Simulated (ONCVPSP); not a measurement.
## Hardness and transferability of assorted potentials

Generated with ld1.x 7.5 (TM, RRKJ, ultrasoft, PAW), atompaw 4.2 or ONCVPSP 4.0.1. The cutoff is in Ry: for ld1.x and atompaw files where the sum of valence levels is converged to 10 mRy in a Bessel basis, for ONCV files where the hardest occupied wave has 1 mHa per electron of residual kinetic energy. The error is the largest all-electron minus pseudo excitation energy over each file’s own test configurations (ionisations up to +4, promotions, holes and added fractions of an electron), all of which were solved. The labels leave out finer settings (local radius, basis sizes, second energies), which also bear on the numbers. Spin-polarised tests are not counted. The rows are a selection from randomly drawn settings: files with unsolved tests, undetermined cutoffs or missed reference levels are left out.

A true bound ghost makes a file unfit for plane-wave use even where its test errors are small: the radial tests pick states by their node count and pass the ghost by.

```tsv
element	potential	cutoff (Ry)	largest error (meV)	bound ghosts
Ti	ONCV, PBE, scalar-relativistic, rc 3.10/2.20/2.50 (spd), local smoothed, core correction yes, reference 3p6 3d2 4s1 4p1, qcut 2.1/5.4/5.4, projectors 2/2/2	28	+80	none
Cr	ONCV, LDA (Perdew-Zunger), fully relativistic, rc 2.35/1.45/1.45/2.55 (spdf), local smoothed, core correction no, reference 3p6 3d4 4s2, qcut 2.2/11/9.3/4.8, projectors 3/2/1/2	73	+85	none
Ta	ONCV, LDA (Perdew-Wang 92), scalar-relativistic, rc 1.75/1.95/2.55 (spd), local smoothed, core correction yes, reference 5s2 5p6 5d3 6s1, qcut 7.1/6.4/7.1, projectors 2/3/2	42	-24	none
W	ONCV, PBEsol, non-relativistic, rc 2.00/1.40/2.15/2.05 (spdf), local smoothed, core correction no, reference 5s2 5p6 5d4 6s2, qcut 5.9/5.1/8.5/4.7, projectors 2/2/2/1	131	-4.1	none
Am	ONCV, PBE, scalar-relativistic, rc 2.45/2.95/3.05/1.85 (spdf), local smoothed, core correction yes, reference 5f7 6s2 6p6 7s1 7p1, qcut 5/5.6/3.3/7.8, projectors 3/2/3/2	59	-9.4	none
```

(1) Fill in the row for Kr: ONCV, PBE, scalar-relativistic, rc 1.25/1.35 (sp), local smoothed, core correction yes, reference 4s2 4p6, qcut 6.7/6.3, projectors 3/1.

(2) Fill in the row for N: ONCV, LDA (Perdew-Zunger), scalar-relativistic, rc 0.70/1.75 (sp), local s, core correction yes, reference 2s2 2p2, qcut 8.1/6.1, projectors 0/2.

(3) Fill in the row for Lu: ONCV, LDA (Perdew-Wang 92), fully relativistic, rc 2.15/1.30/1.90/1.10 (spdf), local smoothed, core correction yes, reference 4f13 5s2 5p6 5d2 6s2, qcut 5.1/6.2/5.9/15.7, projectors 2/2/2/1.

Answers

(1) cutoff 138 Ry, largest error +14 meV, bound ghosts: s.

(2) cutoff 61 Ry, largest error +1935 meV, bound ghosts: none.

(3) cutoff 210 Ry, largest error +110 meV, bound ghosts: s.

Time and hardware: 8 timed runs behind this took 1.6 to 11 s of wall time each (median 5.7 s), on one thread (processor not recorded).
